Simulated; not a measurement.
Consider the substitution at a C–C bond: `BOC(C)[SiH3]` + `C[SeH]` → dimethyl selenide + `BOC[SiH3]`.

Computed with an electronic-structure code on PBE0-D4/def2-TZVP structures; ΔE is electronic, products minus reactants. CCSD(T)/CBS is the MP2 limit (def2-TZVPP, def2-QZVPP) plus CCSD(T) − MP2 in def2-TZVPP, frozen cores. DFT in def2-TZVPP. For Se outer-core shells are correlated without core-valence functions, which leaves a few kJ/mol of doubt a bond. Scalar relativity is left out up to krypton. Each species was taken in one conformer, which may not be the lowest.

| level | ΔE (eV) |
| --- | --- |
| r2SCAN-D4 | 0.10 |
| ωB97X-V | 0.10 |
| HF/def2-TZVPP | 0.08 |
| HF/def2-QZVPP | 0.08 |

Task: What does CCSD(T)/CBS give? (An estimate is asked.)

Result: Computed: +0.10 eV. The listed levels differ from it by 0.00, 0.00, -0.02, -0.02 eV.

Largest T1 diagnostic among the species: 0.014.

CCSD(T)/CBS has its own doubt, a few kJ/mol and more with outer-core shells, so smaller differences from it don't rank the levels.

Wall times of runs on species here: CCSD(T)/def2-TZVPP single point (4 runs), 17 s to 7.7 min each. They ran on 2 to 4 threads of Arm Neoverse V1 or Arm Neoverse V2 (where recorded). Some shared hosts; development build.
